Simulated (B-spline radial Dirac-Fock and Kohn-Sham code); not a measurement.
**Auger parameter of radon: the L3 level and its strongest L3-MM line**

The computed values come from a B-spline atomic structure program: multi-electron Dirac-Fock with separately optimised hole states, Breit and Lamb-shift corrections added in first order. The modified Auger parameter α′ is the binding energy plus the kinetic energy of the Auger electron; it does not depend on the energy zero. For free ions it tends to fall with charge, since less charge screens the final holes.

```csv
species,configuration,binding 2p3/2 (eV),Auger line,kinetic (eV),α′ (eV)
Rn,[Xe] 4f14 5d10 6s2 6p6,14617.6,M4M5 J=4,8606.3,23223.9
Rn⁺,[Xe] 4f14 5d10 6s2 6p5,14627.9,M4M5 J=4,8594.7,23222.6
Rn²⁺,[Xe] 4f14 5d10 6s2 6p4,14639.2,M4M5 J=4,8582.3,23221.5
Rn²⁺ (Watson 2.4 Å),[Xe] 4f14 5d10 6s2 6p4,14627.2,M4M5 J=4,8594.3,23221.5
Rn³⁺,[Xe] 4f14 5d10 6s2 6p3,14651.4,M4M5 J=4,8569.1,23220.6
Rn⁴⁺,[Xe] 4f14 5d10 6s2 6p2,14664.4,M4M5 J=4,8555.3,23219.7
Rn⁵⁺,[Xe] 4f14 5d10 6s2 6p1,14678.2,M4M5 J=4,8540.7,23218.9
Rn⁶⁺,[Xe] 4f14 5d10 6s2,14692.7,M4M5 J=4,8525.5,23218.2
Rn⁷⁺,[Xe] 4f14 5d10 6s1,14709.4,M4M5 J=4,8508.1,23217.6
Rn⁸⁺,[Xe] 4f14 5d10,14726.8,M4M5 J=4,8490.2,23217.0
```

Run times: 4 of the runs behind this took 61 to 89 s of wall time each, on one thread of various Arm Neoverse and Intel Xeon processors. The hosts were shared with other jobs.
